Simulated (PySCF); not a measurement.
This PySCF input asks for the NMR shieldings of SMILES [Si@@H]1(C)C[C@@H](C(F)(F)F)[Se]1, C4H7F3SeSi; the geometry comes from GFN2-xTB.

```python
import basis_set_exchange as bse
import numpy as np
from pyscf import gto, dft
from pyscf.prop import nmr

atoms = """
C    -2.796356   -0.553038   -0.084041
Si   -1.168711    0.416027   -0.047880
C     0.367691   -0.543656   -0.671586
C     1.271523   -0.331842    0.546431
C     2.273920    0.766574    0.309696
F     2.963805    1.078223    1.412370
F     1.702559    1.901259   -0.125015
F     3.183138    0.428639   -0.626003
Se    0.008235    0.285070    1.956121
H    -3.553401   -0.040521    0.499450
H    -2.677551   -1.551683    0.327395
H    -3.165517   -0.643925   -1.099727
H    -1.247382    1.795607   -0.529857
H     0.833438   -0.179469   -1.585594
H     0.168213   -1.605406   -0.808387
H     1.828796   -1.212915    0.874264
"""
names = dict.fromkeys(["C", "Si", "F", "Se", "H"], "pcSseg-1")
basis = {el: gto.basis.parse(bse.get_basis(n, elements=[el], fmt="nwchem")) for el, n in names.items()}
mol = gto.M(atom=atoms, basis=basis, charge=0, verbose=0)
mf = dft.RKS(mol, xc="PBE0")
mf.grids.level = 2
mf.grids.alignment = dft.numint.BLKSIZE   # the property module wants whole blocks of grid points
mf.conv_tol = 1e-9
mf.kernel()

calc = nmr.RKS(mf)   # GIAO
C = mf.mo_coeff
Co = C[:, mf.mo_occ > 0]
resp = mf.gen_response(singlet=True, hermi=2)
def vind(x):   # induced exchange potential for any number of trial vectors
    d = np.einsum("pi,xij,qj->xpq", C, 2 * x.reshape(-1, C.shape[1], Co.shape[1]), Co, optimize=True)
    return np.einsum("xpq,pi,qj->xij", resp(d - d.transpose(0, 2, 1)), C, Co, optimize=True).ravel()
mo1, _ = nmr.rhf.solve_mo1(calc, with_cphf=vind)
sigma = calc.kernel(mo1)
for i, s in enumerate(sigma):   # ppm
    w = np.linalg.eigvalsh((s + s.T) / 2)
    print("%2d %-2s iso %8.1f  s11 %8.1f  s22 %8.1f  s33 %8.1f" % (i, mol.atom_pure_symbol(i), w.mean(), *w))
```

Q: Give the expected output.

A: 
```
 0 C  iso    182.2  s11    173.1  s22    179.4  s33    194.1
 1 Si iso    340.9  s11    275.9  s22    348.6  s33    398.2
 2 C  iso    165.0  s11    135.8  s22    172.0  s33    187.1
 3 C  iso    141.4  s11    126.6  s22    145.2  s33    152.5
 4 C  iso     49.0  s11     41.5  s22     47.8  s33     57.6
 5 F  iso    253.2  s11    173.6  s22    250.9  s33    335.2
 6 F  iso    267.2  s11    188.3  s22    266.6  s33    346.6
 7 F  iso    264.3  s11    176.0  s22    268.3  s33    348.6
 8 Se iso   1700.1  s11   1144.5  s22   1525.7  s33   2430.2
 9 H  iso     31.0  s11     26.7  s22     28.2  s33     38.2
10 H  iso     30.9  s11     26.3  s22     29.8  s33     36.6
11 H  iso     31.2  s11     26.7  s22     27.9  s33     39.0
12 H  iso     25.8  s11     21.3  s22     25.8  s33     30.2
13 H  iso     29.9  s11     24.3  s22     28.6  s33     36.6
14 H  iso     29.4  s11     25.6  s22     27.6  s33     34.9
15 H  iso     28.0  s11     23.8  s22     26.2  s33     33.8
```

These numbers come from an equivalent density-fitted implementation of the same equations, which agrees with the script to about 0.01 ppm for H and up to a few tenths of a ppm for heavy atoms, so last digits may differ.

Relativistic effects, spin–orbit coupling among them, are left out; they matter for Se and for the light atoms bonded to it.

Size and cost of the density-fitted run: 219 basis functions, 100 s wall time on 1 thread of an Arm Neoverse N1, shared host; peak memory 0.96 GiB.
